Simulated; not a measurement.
Results at the PBE0-D4/def2-TZVP geometry: HOMO–LUMO gap (ωB97M-V/def2-TZVPP) 8.17 eV; size of the dipole moment (ωB97M-V/def2-TZVPP) 0.47 D; HOMO energy (PBE/def2-TZVPP) -5.58 eV.

(1) Which molecule gave them?
A. `CCBN[SiH3]`
B. `[CH3][Ge]1([AlH2])[CH]=[CH]1`
C. `C=[Se]`
D. `OCC[SiH2]Cl`

Results:

(1) B. The others give `OCC[SiH2]Cl`: 12.37, 1.30, -6.35; `CCBN[SiH3]`: 12.43, 1.19, -6.92; `C=[Se]`: 7.98, 1.52, -5.27.

Wall times of runs on species here: PBE0-D4/def2-TZVP vibrational analysis (3 runs), 11 s to 3.6 min each. They ran on 4 threads of AMD EPYC 9R45 or Arm Neoverse V1 (where recorded). Some shared hosts; development build.
